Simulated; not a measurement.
Calculated with an electronic-structure code (gas phase, PBE0-D4/def2-TZVP geometries, no zero-point term in ΔE). CBS: MP2 limit from def2 TZ/QZ plus the TZ coupled-cluster correction, frozen cores. Functionals use def2-TZVPP. B3LYP here is the variant with VWN-RPA as its local correlation; programs differ in this. Elements past krypton have def2 core potentials. For I outer-core shells are correlated without core-valence functions, which leaves a few kJ/mol of doubt a bond. Each species was taken in one conformer, which may not be the lowest.

Reaction (redistribution): `O[SiH2]I` + `C[SiH](I)CF` → `FC[SiH2]I` + `C[SiH](O)I`

```tsv
level	ΔE (kcal/mol)	difference from CCSD(T)/CBS
PBE-D4	0.4	-0.3
r2SCAN-D4	0.5	-0.2
PBE0-D4	0.4	-0.3
B3LYP-D4	0.5	-0.2
ωB97X-V	0.5	-0.2
ωB97M-V	0.5	-0.2
B2PLYP	0.6	-0.1
PBE	0.4	-0.3
r2SCAN	0.4	-0.3
PBE0	0.3	-0.4
B3LYP	0.4	-0.3
HF/def2-TZVPP	0.5	-0.2
MP2/def2-TZVPP	0.9	0.2
SCS-MP2/def2-TZVPP	0.8	0.1
CCSD/def2-TZVPP	0.6	-0.1
CCSD(T)/def2-TZVPP	0.7	0.0
HF/def2-QZVPP	0.5	-0.2
MP2/def2-QZVPP	0.9	0.2
SCS-MP2/def2-QZVPP	0.8	0.1
HF/CBS(def2)	0.4	-0.3
MP2/CBS(def2)	0.9	0.2
CCSD/CBS(def2)	0.6	-0.1
CCSD(T)/CBS	0.7	0
```

Largest T1 diagnostic among the species: 0.010.

CCSD(T)/CBS has its own doubt, a few kJ/mol and more with outer-core shells, so smaller differences from it don't rank the levels.

Wall times of runs on species here (6 to 11 atoms): PBE-D4/def2-TZVPP single point (4 runs), 2.1 to 12 s each on 2 to 4 threads; CCSD(T)/def2-TZVPP single point (4 runs), 3.5 s to 2.5 min each on 2 to 4 threads, plus one NVIDIA H100 GPU for one of the runs. They ran on various AMD EPYC and Arm Neoverse processors. The hosts and some GPUs were shared, so the times are rough. The program was a development build.
